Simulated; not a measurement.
A set of 12 reactions (ligand exchange), with CCSD(T)/CBS values in kJ/mol:

```json
{"reaction": "`C[NH][SnH2][OH]` + HCl → `[OH][SnH2][Cl]` + CH₃NH₂", "ΔE": "-94.9"}
{"reaction": "`BC[NH][GeH3]` + `CB[SiH2]S` → `BS[SiH2]BC` + `C[NH][GeH3]`", "ΔE": "-101.0"}
{"reaction": "`N[SiH]([AlH2])[SiH3]` + `O[SiH](O)O` → `O[SiH](O)[O][AlH2]` + `N[SiH2][SiH3]`", "ΔE": "-168.1"}
{"reaction": "`O/C(Cl)=[CH]/[GaH2]` + `F[SiH2]N[SiH3]` → `F[SiH2][N]([SiH3])[GaH2]` + `C=C(O)Cl`", "ΔE": "-44.9"}
{"reaction": "`C=C[SiH](C)O` + `O[SiH2]O` → `C[SiH](O)O[SiH2]O` + `C=C`", "ΔE": "-131.0"}
{"reaction": "`O=C[SiH2][CH2][InH2]` + NH₃ → `N[SiH2]C=O` + `[CH3][InH2]`", "ΔE": "-29.4"}
{"reaction": "`Cl[CH2][Al]1[CH]=[CH]1` + H–F → `[F][Al]1[CH]=[CH]1` + `CCl`", "ΔE": "-173.4"}
{"reaction": "`[OH][GeH2][GeH2][OH]` + `N[SiH](O)Cl` → `[OH][GeH2][NH][SiH](O)Cl` + `[OH][GeH3]`", "ΔE": "-18.1"}
{"reaction": "`CC(C)[NH][AlH][F]` + CH₃SH → `C[S][AlH][F]` + `CC(C)N`", "ΔE": "-13.7"}
{"reaction": "`CN[SiH](N)[SiH3]` + HCl → `CN[SiH]([SiH3])Cl` + NH₃", "ΔE": "-59.2"}
{"reaction": "`F[CH2][SnH2][F]` + HCl → `F[CH2][SnH2][Cl]` + H–F", "ΔE": "-38.5"}
{"reaction": "`F[SiH2]C(F)S` + `CN[SiH3]` → `CN([SiH3])[SiH2]F` + `FCS`", "ΔE": "-95.9"}
```

Program: an electronic-structure code. Geometries: PBE0-D4/def2-TZVP. ΔE: electronic, gas phase. CCSD(T)/CBS is the MP2 limit (def2-TZVPP, def2-QZVPP) plus CCSD(T) − MP2 in def2-TZVPP, frozen cores. This one scheme is used for every species. Functionals use def2-TZVPP. B3LYP here is the variant with VWN-RPA as its local correlation; programs differ in this. Elements past krypton have def2 core potentials. For Ga, Ge, In, Sn outer-core shells are correlated without core-valence functions, which leaves a few kJ/mol of doubt a bond. Scalar relativity is left out up to krypton. One conformer a species, not always the lowest. Close contacts that the SMILES don't draw, and that count in the energies: Al···Cl 2.78 Å in `Cl[CH2][Al]1[CH]=[CH]1`.

Give the mean, mean absolute and largest difference (level minus CCSD(T)/CBS, kJ/mol) for: PBE-D4, r2SCAN-D4, B3LYP-D4, ωB97X-V, ωB97M-V, B2PLYP, r2SCAN, B3LYP, MP2/def2-TZVPP, CCSD(T)/def2-TZVPP, HF/def2-QZVPP, MP2/def2-QZVPP, SCS-MP2/def2-QZVPP, HF/CBS(def2). (An estimate is asked.)

The program gave:
```json
{"level": "PBE-D4", "mean": "8.0", "mean absolute": "9.6", "largest": "27.3"}
{"level": "r2SCAN-D4", "mean": "1.7", "mean absolute": "4.5", "largest": "-8.1"}
{"level": "B3LYP-D4", "mean": "0.6", "mean absolute": "3.8", "largest": "-7.6"}
{"level": "ωB97X-V", "mean": "0.5", "mean absolute": "3.1", "largest": "8.7"}
{"level": "ωB97M-V", "mean": "0.5", "mean absolute": "3.3", "largest": "7.8"}
{"level": "B2PLYP", "mean": "-0.7", "mean absolute": "4.6", "largest": "-9.3"}
{"level": "r2SCAN", "mean": "1.8", "mean absolute": "5.2", "largest": "-9.3"}
{"level": "B3LYP", "mean": "1.4", "mean absolute": "7.5", "largest": "14.6"}
{"level": "MP2/def2-TZVPP", "mean": "-2.1", "mean absolute": "3.4", "largest": "-9.4"}
{"level": "CCSD(T)/def2-TZVPP", "mean": "0.2", "mean absolute": "2.3", "largest": "4.5"}
{"level": "HF/def2-QZVPP", "mean": "-9.8", "mean absolute": "11.7", "largest": "-27.0"}
{"level": "MP2/def2-QZVPP", "mean": "-2.3", "mean absolute": "2.9", "largest": "-9.9"}
{"level": "SCS-MP2/def2-QZVPP", "mean": "-3.0", "mean absolute": "4.0", "largest": "-13.4"}
{"level": "HF/CBS(def2)", "mean": "-9.9", "mean absolute": "11.9", "largest": "-27.4"}
```

The largest T1 diagnostic in the set is 0.015, for `O=C[SiH2][CH2][InH2]` (customary mark 0.02).

CCSD(T)/CBS is a level of theory with its own doubt, and the functionals carry their triple-zeta basis error, so these figures describe this set and don't rank the functionals.

Wall times of runs on species here (2 to 15 atoms): PBE-D4/def2-TZVPP single point (44 runs), 0.2 to 15 s each on 2 to 4 threads, plus one NVIDIA H100 GPU for 6 of the runs; r2SCAN-D4/def2-TZVPP single point (44 runs), 0.5 to 31 s each on 2 to 4 threads, plus one NVIDIA H100 GPU for 6 of the runs; B97M-V/def2-TZVPP single point (31 runs), 0.45 to 23 s each on 2 to 4 threads; CCSD(T)/def2-QZVPP single point (10 runs), 0.75 to 29 s each on 2 to 4 threads, plus one NVIDIA H100 GPU for 4 of the runs; PBE0-D4/def2-TZVP relaxation (44 runs), 0.65 s to 2.9 min each on 2 to 4 threads, plus one NVIDIA H100 GPU for 7 of the runs; PBE0-D4/def2-TZVP vibrational analysis (30 runs), 1.2 s to 6.6 min each on 2 to 4 threads, plus one NVIDIA H100 GPU for one of the runs. They ran on various AMD EPYC, Arm Neoverse and Intel Xeon processors (where recorded). Some hosts and some GPUs were shared, so the times are rough. The program was a development build.
